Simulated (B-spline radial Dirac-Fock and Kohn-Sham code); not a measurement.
Conversion-electron coefficients: Fl, 1610 keV

Z = 114 (flerovium), transition energy 1610 keV. These are calculated numbers from a B-spline atomic structure program; the model is a Dirac-Hartree-Slater potential of the neutral atom with a Latter tail (no hole, which puts coefficients of high multipoles low close above an edge), finite nucleus with surface currents. Subshells that would emit electrons below 1 keV are left out, and so is internal pair formation.

The run's input, task.json:

```json
{"items": [{
  "Z": 114,
  "q": 0,
  "cfg": [[1, 0, 2], [2, 0, 2], [2, 1, 6], [3, 0, 2], [3, 1, 6], [3, 2, 10], [4, 0, 2], [4, 1, 6], [4, 2, 10], [4, 3, 14], [5, 0, 2], [5, 1, 6], [5, 2, 10], [5, 3, 14], [6, 0, 2], [6, 1, 6], [6, 2, 10], [7, 0, 2], [7, 1, 2]],
  "A": 290,
  "rrms": 6.1036,
  "do": "conversion",
  "gamma": [1610.0],
  "edges": {"K": 201620.22, "L1": 41448.25, "L2": 40549.37, "L3": 28431.58, "M1": 11191.27, "M2": 10716.15, "M3": 7770.87, "M4": 6988.71, "M5": 6495.98, "N1": 3243.48, "N2": 3002.75, "N3": 2155.06, "N4": 1771.35, "N5": 1636.6, "N6": 1132.56, "N7": 1092.39, "O1": 865.04, "O2": 754.57, "O3": 507.39, "O4": 343.65, "O5": 308.84, "O6": 113.35, "O7": 105.6, "P1": 169.74, "P2": 128.15, "P3": 73.19}
}]}
```

Command: `python xray2_run.py task.json out`

```csv
subshell,electron energy (keV),E2,E3,E4,M4,M5
K,1408.38,0.0121,0.0251,0.0414,0.186,0.240
L1,1568.55,0.00269,0.00681,0.0135,0.0609,0.0921
L2,1569.45,0.00146,0.00552,0.0140,0.0229,0.0402
L3,1581.57,6.17e-05,0.000154,0.000374,0.00307,0.00910
M1,1598.81,0.000676,0.00177,0.00364,0.0163,0.0254
M2,1599.28,0.000411,0.00159,0.00409,0.00676,0.0121
M3,1602.23,1.93e-05,4.87e-05,0.000121,0.00104,0.00314
M4,1603.01,3.03e-07,9.16e-07,5.44e-06,2.78e-05,9.60e-05
M5,1603.50,1.62e-07,3.53e-07,9.17e-07,2.37e-06,1.42e-05
total,,0.0179,0.0424,0.0804,0.307,0.440
```

Question: For a pure E3 transition, what fraction of decays emits a photon?

Answer: 1/(1 + α) = 0.959 with the total α = 0.0424; the total includes the outer subshells that are not listed, and pair formation is not counted.
